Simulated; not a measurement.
Q: Coherent X-ray form factor from a spherical all-electron density. Method: Dirac Kohn-Sham, BLYP, spin-unpolarised, spherical densities, finite nucleus; Fermi nuclear charge, rms radius of each element as measured or else 0.836 A^(1/3) + 0.57 fm; computed with a radial shooting solver on a logarithmic mesh with Libxc functionals.

sin(theta)/lambda (1/angstrom),f0 (electrons)
0.05,93.174
0.1,90.824
0.15,87.296
0.2,83.037
0.25,78.483
0.3,73.971
0.4,65.808
0.5,59.082
0.6,53.556
0.8,44.898
1,38.363
1.25,32.090
1.5,27.075
2,19.685

The species is in the configuration that NIST lists as its ground one. Which atom or ion scatters so?

A: The californium ion Cf4+, [Rn] 5f8. Extrapolating in s^2 from the first two rows gives f0(0) = 94.0, near the electron count 94; among species with that count, the fall with angle is slower the higher Z, and the table is that of Z = 98; from so few rows the species is fixed only to a neighbour or two.

The run behind this took 0.18 s (wall time) on one thread (processor not recorded).
